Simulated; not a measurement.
Exchange energies: the exact (Fock) value of the Kohn-Sham orbitals and density-functional approximations, as 100 (|E| - |E exact|)/|E exact|, negative where the magnitude is too small. Species: B+ [He] 2s2; Rf3+ [Rn] 5f14 7s1. Method: non-relativistic Kohn-Sham, PBE, spin-polarised, spherical densities, point nucleus; computed with a radial shooting solver on a logarithmic mesh with Libxc functionals. Every spin shell is full or empty, so the densities are truly spherical. Functionals are evaluated on that one density, not self-consistently.

functional	B+	Rf3+
exact (hartree)	-3.48367	-527.299
LDA	-12.96	-3.35
PBEsol	-5.31	-1.59
revPBE	+0.29	-0.24
OPTX	+0.02	+2.22
WC	-3.04	-0.54
AM05	-10.19	-3.20
APBE	+0.62	+0.21
TASK	-2.47	-1.62
MVS	-0.46	+0.04

Run times: of two timed runs behind this, the shorter took 0.17 s of wall time and the longer 0.52 s, on one thread (processor not recorded).
